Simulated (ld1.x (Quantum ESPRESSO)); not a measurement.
**Scattering properties, TM potential for polonium**

* Element: Po (Z = 84)
* Generator: ld1.x (Quantum ESPRESSO) 7.5
* Type: norm-conserving Troullier–Martins (Kleinman–Bylander form)
* Functional: BLYP
* Relativity: scalar-relativistic
* Frozen core: [Xe] 4f14 5d10
* Valence charge: 6
* Reference configuration: 6s2 6p3.5 (charge +0.5)
* Partial waves: 6p (bound): rc 1.15 bohr; 6d channel at -0.05 Ry: rc 1.40 bohr; 6s (bound): rc 1.40 bohr
* Local potential: the s channel
* Core correction: a·sin(br)/r model core, default radius (core density twice the valence density)

The phase is arctan(r·u′/u) with u = r·R(r), unwrapped; energies in Ry, scanned from -4 to 5 Ry. A pole is an energy at which the radial function vanishes at the test radius. The pseudo phase is shifted by a multiple of π to meet the all-electron one at the reference energy, and phase errors are pseudo minus all-electron; the curves can meet again beyond the range given. Levels narrower than the energy grid can be missing from the lists of poles. Where the grid stepped over a known ghost or core level, its pole and its step of π were put in at the level’s energy.

Problem. For each channel, where are the poles, and over which energies does the pseudopotential scatter like the atom?

Solution.

| channel | radius (bohr) | reference energy (Ry) | poles, all-electron | poles, pseudo | unbroken range about the reference energy with phases within 0.05 rad | phase error 1 Ry above the reference energy (rad) |
| --- | --- | --- | --- | --- | --- | --- |
| s | 1.55 | -1.52 | none | 0.84 | below -0.7 | -0.102 |
| p | 1.55 | -0.66 | none | none | -3.3 to 1.7 | +0.006 |
| d | 1.55 | -0.05 | -2.73, -0.45 | -0.45 | above -2.7 | -0.001 |

An occupied level of the Bessel-basis test differs from the generator's by 0.26 Ry, so cutoffs and ghosts were not judged.

Phases in the d channel:

```
E (Ry)  all-electron  pseudo
 -4.00         3.543   0.296
 -3.52         2.914  -0.346
 -3.04         2.313  -0.888
 -2.56        -1.158  -1.181
 -2.08        -1.332  -1.341
 -1.60        -1.435  -1.439
 -1.12        -1.504  -1.506
 -0.64        -1.554  -1.555
 -0.16        -1.593  -1.593
  0.32        -1.625  -1.625
  0.80        -1.653  -1.653
  1.28        -1.677  -1.679
  1.76        -1.701  -1.702
  2.24        -1.723  -1.726
  2.72        -1.746  -1.750
  3.20        -1.769  -1.774
  3.68        -1.794  -1.801
  4.16        -1.820  -1.831
  4.64        -1.851  -1.865
```

Cost: the run behind this needed 12 s on one thread (processor not recorded).
